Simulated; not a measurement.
All-electron atom: neutral tennessine in [Rn] 5f14 6d10 7s1.5 7p5 7d0.5 (fractional occupations, a model configuration). Calculated with a radial shooting solver on a logarithmic mesh with Libxc functionals: scalar-relativistic Kohn-Sham, LDA (Slater exchange, Perdew-Wang correlation), spin-polarised, spherical densities, finite nucleus; open shells are filled with parallel spins first (spin-orbit coupling, left out, can overturn this in heavy ions); Fermi nuclear charge, rms radius 6.13 fm (estimated from 0.836 A^(1/3) + 0.57 fm).

Unscreened Slater integrals over Kohn-Sham orbitals (eV). They are taken over the spin-up orbitals.

integral,value
"F0(7d,7d)",2.4830
"F2(7d,7d)",1.1351
"F4(7d,7d)",0.70415
"F0(7d,7p)",3.4737
"F2(7d,7p)",0.81664
"G1(7d,7p)",0.55583
"G3(7d,7p)",0.34271
"F0(7d,7s)",3.5295
"G2(7d,7s)",0.089258
"F0(7d,6d)",3.5543
"F2(7d,6d)",0.30049
"F4(7d,6d)",0.090019
"G0(7d,6d)",0.035207
"G2(7d,6d)",0.045758
"G4(7d,6d)",0.038342
"F0(7p,7p)",9.0256
"F2(7p,7p)",4.9160
"F0(7p,7s)",10.411
"G1(7p,7s)",4.9933
"F0(7p,6d)",11.020
"F2(7p,6d)",3.8150
"G1(7p,6d)",1.5134
"G3(7p,6d)",1.2670
"F0(7s,7s)",13.216
"F0(7s,6d)",14.888
"G2(7s,6d)",4.9177
"F0(6d,6d)",18.212
"F2(6d,6d)",9.8240
"F4(6d,6d)",6.6801

Derived for the open shells (J is the average intra-shell exchange parameter used in DFT+U). 7p: J = F2/5 = 0.9832 eV. 7d: Racah B = F2/49 - 5 F4/441 = 0.01518 eV, C = 35 F4/441 = 0.05588 eV, C/B = 3.68, F4/F2 = 0.620, J = (F2 + F4)/14 = 0.1314 eV.

The run behind this needed 0.42 s on one thread of Arm Neoverse V2. The host was shared with other jobs.
